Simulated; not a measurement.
Task: Species: the seaborgium ion Sg21+. Configuration: [Xe] 4f14 5d(3/2: 4, 5/2: 5) 5f(5/2: 6, 7/2: 0) 6s2 (not the ground configuration). All-electron calculation, Dirac Kohn-Sham, BLYP, spin-unpolarised, spherical densities, finite nucleus; Fermi nuclear charge, rms radius 5.97 fm (estimated from 0.836 A^(1/3) + 0.57 fm). Program: a radial shooting solver on a logarithmic mesh with Libxc functionals. Some entries of the table are withheld. Estimate them.

orbital  occ.  eigenvalue (eV)  <r> (bohr)  r(max) (bohr)
1s1/2       2        -165626.6     0.01088       0.006081
2s1/2       2              (1)     0.04470        0.03845
2p1/2       2        -32243.03     0.03522        0.02596
2p3/2       4        -24270.57     0.04757        0.03692
3s1/2       2        -9105.959      0.1176         0.1098
3p1/2       2        -8661.162      0.1092         0.1004
3p3/2       4        -6757.263      0.1312         0.1218
3d3/2       4        -6059.752      0.1122        0.09252
3d5/2       6        -5712.625      0.1183        0.09791
4s1/2       2        -2862.750      0.2524         0.2429
4p1/2       2        -2649.991      0.2484         0.2375
4p3/2       4        -2117.635      0.2891         0.2770
4d3/2       4              (2)      0.2811         0.2631
4d5/2       6              (3)      0.2923         0.2736
4f5/2       6        -1255.603      0.2722         0.2254
4f7/2       8        -1229.356      0.2774         0.2298
5s1/2       2        -1047.190      0.4996         0.4858
5p1/2       2        -954.3374      0.5090         0.4919
5p3/2       4        -801.6907      0.5835         0.5648
5d3/2       4              (4)      0.6136            (5)
5d5/2       5              (6)      0.6344            (7)
6s1/2       2        -495.3886      0.9247         0.9158
5f5/2       6        -472.5300      0.6992         0.6452
5f7/2       0        -466.9169      0.7090         0.6549

Result: 
(1) 2s1/2 eigenvalue (eV): -33172.50
(2) 4d3/2 eigenvalue (eV): -1784.425
(3) 4d5/2 eigenvalue (eV): -1693.439
(4) 5d3/2 eigenvalue (eV): -663.0700
(5) 5d3/2 r(max) (bohr): 0.5850
(6) 5d5/2 eigenvalue (eV): -639.1798
(7) 5d5/2 r(max) (bohr): 0.6053

Cost: the run behind this took 0.23 s on one thread (processor not recorded).
